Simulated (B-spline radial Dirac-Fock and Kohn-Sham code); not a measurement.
**Energy-loss ionisation edge O3 of At**

System: the free astatine atom, configuration [Xe] 4f14 5d10 6s2 6p5. Calculated with a B-spline atomic structure program, using the first Born approximation with generalised oscillator strengths from a Dirac-Hartree-Slater potential (longitudinal and transverse terms; continuum final states only, so no white lines or fine structure). The edge is taken at 115.0 eV (tabulated value).

Input file task.json (cfg lists n, l and occupation; rrms is the nuclear radius in fm):

```json
{"items": [{
  "Z": 85,
  "q": 0,
  "cfg": [[1, 0, 2], [2, 0, 2], [2, 1, 6], [3, 0, 2], [3, 1, 6], [3, 2, 10], [4, 0, 2], [4, 1, 6], [4, 2, 10], [4, 3, 14], [5, 0, 2], [5, 1, 6], [5, 2, 10], [6, 0, 2], [6, 1, 5]],
  "A": 210,
  "rrms": 5.5391,
  "do": "eels",
  "beams": [[60, 10], [60, 20], [60, 50], [80, 20], [100, 5], [100, 10], [100, 50], [100, 100], [120, 100], [200, 10], [200, 100], [300, 5], [300, 20], [300, 50]],
  "edges": {"O3": 115.0}
}]}
```

Command: `python xray2_run.py task.json out`

Generalised oscillator strength df/dE of the whole subshell in 10⁻³ per eV, against momentum transfer:

```
q (1/a₀)  10 eV above  50 eV above  250 eV above  300 eV above
  0.0400         6.06         3.03          1.19          1.05
  0.0527         6.09         3.03          1.19          1.05
  0.0695         6.14         3.04          1.19          1.05
  0.0916         6.23         3.06          1.19          1.05
   0.121         6.38         3.10          1.19          1.05
   0.159         6.64         3.16          1.19          1.05
   0.210         7.09         3.27          1.19          1.05
   0.277         7.86         3.45          1.19          1.05
   0.365         9.16         3.77          1.20          1.05
   0.481         11.3         4.34          1.20          1.06
   0.634         14.6         5.33          1.21          1.06
   0.836         19.3         7.05          1.22          1.08
    1.10         25.0         9.92          1.25          1.11
    1.45         29.7         14.2          1.33          1.16
    1.91         29.2         18.5          1.57          1.29
    2.52         20.9         18.7          2.51          1.74
    3.33         9.85         11.7          5.38          3.48
    4.39         3.42         4.58          8.27          6.89
    5.78        0.850         1.33          4.77          5.26
    7.62       0.0496        0.111          1.22          1.53
    10.0      0.00620      0.00761        0.0783         0.117
    13.2      0.00328      0.00448        0.0110        0.0132
    17.5      0.00101      0.00138       0.00320       0.00380
    23.0     0.000139     0.000215      0.000483      0.000566
    30.3     3.08e-05     4.45e-05      9.54e-05      0.000109
    40.0     8.36e-06     1.18e-05      2.59e-05      2.96e-05
```

As q goes to zero the values tend to the optical oscillator strength. At 300 eV above the edge the largest value on this grid is at q = 4.39 per a₀; a free electron at rest would take up the loss of 415 eV at q = 5.52 per a₀, where the Bethe ridge forms once the loss is well above the edge energy.
